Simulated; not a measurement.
Ce IV, configuration [Xe] 5d1 (not the ground configuration).

Calculated with a radial shooting solver on a logarithmic mesh with Libxc functionals: Dirac Kohn-Sham, PBE, spin-unpolarised, spherical densities, finite nucleus; open shells fill j = l - 1/2 first; Fermi nuclear charge, rms radius 4.8771 fm.

Energy parts (hartree):
part                       energy
total                  -8863.1670
kinetic                 9508.4606
electron-nucleus      -21524.7849
Hartree                 3362.1675
exchange-correlation    -209.0101

Orbitals (lengths in bohr, moments of r in powers of bohr; <r^-3> diverges for s and p1/2; r(max) is where P^2 peaks; r(90%) holds 90 % of the orbital's charge):
orbital  occ.  eigenvalue (hartree)  <r^-3>      <r^4>   r(max)  r(90%)
1s1/2       2             -1479.625       -  1.776e-06  0.01574  0.0443
2s1/2       2             -237.8132       -  0.0002923  0.08922   0.163
2p1/2       2             -224.5975       -  0.0001839  0.06798   0.145
2p3/2       4             -208.1881    7086  0.0002294  0.07324   0.153
3s1/2       2             -52.18440       -    0.01192   0.2549   0.409
3p1/2       2             -46.58704       -    0.01109   0.2416   0.403
3p3/2       4             -43.36307    1430    0.01311   0.2530   0.420
3d3/2       4             -33.57351   234.3    0.01004   0.2034   0.394
3d5/2       6             -32.88159   213.1    0.01058   0.2066   0.399
4s1/2       2             -11.50110       -     0.3010   0.5927   0.912
4p1/2       2              -9.41709       -     0.3514   0.6018   0.950
4p3/2       4              -8.71764   311.4     0.4119   0.6259   0.988
4d3/2       4              -5.29004   42.73     0.6213   0.6455    1.10
4d5/2       6              -5.16626   38.53     0.6532   0.6533    1.11
4f5/2       0              -1.30191   4.942      3.303   0.6857    1.63
4f7/2       0              -1.28773   4.823      3.405   0.6897    1.65
5s1/2       2              -2.47355       -      8.537    1.350    2.10
5p1/2       2              -1.87701       -      13.06    1.463    2.34
5p3/2       4              -1.76312   50.56      15.36    1.524    2.44
5d3/2       1              -0.94246   4.593      50.41    1.909    3.31
5d5/2       0              -0.92930   4.135      52.84    1.933    3.35
6s1/2       0              -0.79413       -      206.7    3.102    4.66
6p1/2       0              -0.63719       -      343.8    3.522    5.30
6p3/2       0              -0.61493   10.03      387.6    3.643    5.46

The highest occupied level is 5d3/2 at -25.646 eV. The configuration is held as typed, so some empty levels lie below it. The electron density at the nucleus is 3.83e+05 e/bohr^3. Summed over all electrons, <r^2> = 41.22 bohr^2, which gives a Langevin (diamagnetic) susceptibility term of -32.6 x 10^-6 cm^3/mol.

Timing: the run behind this needed 0.21 s (wall time) on one thread of Arm Neoverse N1. The host was shared, so the time is rough.
